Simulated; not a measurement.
Results of a calculation; reference values are marked as such.
Ionisation of Rn3+, [Hg] 6p3, to Rn4+, [Hg] 6p2, under several functionals. Scalar-relativistic Kohn-Sham, spin-polarised, spherical densities, finite nucleus; open shells are filled with parallel spins first (spin-orbit coupling, left out, can overturn this in heavy ions); a radial shooting solver on a logarithmic mesh with Libxc functionals.

| functional | E(Rn3+) (hartree) | Exc (hartree) | IE (eV) | -e(HOMO) (eV) | <r> HOMO (bohr) | IE error (eV) |
|---|---|---|---|---|---|---|
| MS2 meta-GGA | -23544.6792 | -417.0559 | 40.801 | 36.008 | 2.146 | +3.901 |
| Wu-Cohen GGA | -23543.7331 | -417.0510 | 40.626 | 35.684 | 2.151 | +3.726 |
| OLYP | -23553.1467 | -426.7392 | 40.557 | 35.625 | 2.141 | +3.657 |
| SOGGA | -23538.4730 | -411.8165 | 40.532 | 35.606 | 2.151 | +3.632 |
| BLYP | -23546.3196 | -419.6104 | 40.293 | 35.316 | 2.157 | +3.393 |

NIST Atomic Spectra Database: 37 eV (theoretical). Closest: BLYP. The Delta-SCF values span 0.51 eV, the total energies 14.67 hartree. The highest occupied level is 6p. Open shells are spherical and high-spin; term and fine-structure splittings are not resolved. Spin-orbit splitting is averaged out at the scalar-relativistic level.

Cost: 10 timed runs behind this took 0.23 to 0.3 s of wall time each (median 0.29 s), on one thread (processor not recorded).
